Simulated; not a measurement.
Values are calculated unless marked as measured or tabulated.
All-electron atom: Bk LXXXI in [He] 2s2 2p5 3s2 3p5 4s1 (not the ground configuration).

Code: a radial shooting solver on a logarithmic mesh with Libxc functionals. Model: scalar-relativistic Kohn-Sham, B86b exchange with PBE correlation, spin-polarised, spherical densities, finite nucleus; open shells are filled with parallel spins first (spin-orbit coupling, left out, can overturn this in heavy ions); Fermi nuclear charge, rms radius 5.82 fm (estimated from 0.836 A^(1/3) + 0.57 fm).

Energy parts (hartree):
total: -22916.8827
kinetic: 29106.0123
electron-nucleus: -53584.9184
Hartree: 1797.2992
exchange-correlation: -235.2758

Orbitals (lengths in bohr, moments of r in powers of bohr; r(max) is where P^2 peaks; r(90%) holds 90 % of the orbital's charge):
orbital  occ.  eigenvalue (hartree)      <r^2>  r(90%)    r(max)
1s up       1             -5144.886  0.0002245  0.0235  0.007359
1s down     1             -5143.909  0.0002244  0.0235  0.007358
2s up       1             -1203.483   0.003255  0.0817   0.04417
2s down     1             -1202.102   0.003257  0.0817   0.04418
2p up       3             -1033.216   0.002965  0.0804   0.03821
2p down     2             -1031.664   0.002969  0.0805   0.03823
3s up       1             -475.3874    0.01882   0.187    0.1212
3s down     1             -474.5610    0.01884   0.188    0.1212
3p up       3             -426.5868    0.01982   0.194    0.1233
3p down     2             -425.7397    0.01983   0.194    0.1234
3d up       0             -395.3645    0.01571   0.178   0.09889
3d down     0             -394.5263    0.01573   0.178   0.09896
4s up       1             -249.0890    0.06645   0.343    0.2443
4s down     0             -248.3134    0.06648   0.343    0.2444
4p up       0             -229.6297    0.07162   0.358    0.2540
4p down     0             -228.8440    0.07165   0.358    0.2541
4f up       0             -209.3107    0.05048   0.309    0.1880
4f down     0             -208.6212    0.05047   0.309    0.1879
5s up       0             -152.6821     0.1744   0.546    0.4144

The highest occupied level is 4s up at -6778.1 eV. The configuration is held as typed, so some empty levels lie below it. The electron density at the nucleus is 1.059e+07 e/bohr^3 (large components only). The spin density at the nucleus is 72581 e/bohr^3 (1s -1133, 2s 709, 3s 220, 4s 72784). Summed over all electrons, <r^2> = 0.2250 bohr^2, which gives a Langevin (diamagnetic) susceptibility term of -0.178 x 10^-6 cm^3/mol. Spin moment in Bohr magnetons: 3. The density falls to 0.001 e/bohr^3 at r = 0.58 bohr.

Timing: the run behind this needed 0.13 s on one thread (processor not recorded).
